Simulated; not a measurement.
Charge is removed step by step from the 4f down level of Fm, starting from [Xe] 4f(up 7, down 7) 5d10 5f12 6s2 6p6 7s2. Calculated with a radial shooting solver on a logarithmic mesh with Libxc functionals: scalar-relativistic Kohn-Sham, PBEsol, spin-polarised, spherical densities, point nucleus; open shells are filled with parallel spins first (spin-orbit coupling, left out, can overturn this in heavy ions).

removed (e)	E - E(0) (eV)	eigenvalue (eV)	E minus straight line (eV)
0	0.000	-566.25	0.000
0.25	142.46	-574.94	-3.365
0.5	287.13	-583.89	-4.526
0.75	434.07	-593.07	-3.422
1	583.32	-602.46	0.000

Removing the whole electron costs 583.32 eV by Delta-SCF, against 566.25 eV from minus the eigenvalue at the starting occupation. Slater's transition state (half an electron removed) gives 583.89 eV. Integrating minus the eigenvalue over the occupation (Janak's theorem) gives 584.05 eV. In this scalar-relativistic scheme the density is built from large components alone, so the theorem holds only approximately. The mean slope of the eigenvalue, de/dn, is 36.2 eV per electron.

Timing: 5 timed runs behind this needed 0.52 to 0.56 s of wall time each (median 0.54 s), on one thread (processor not recorded).
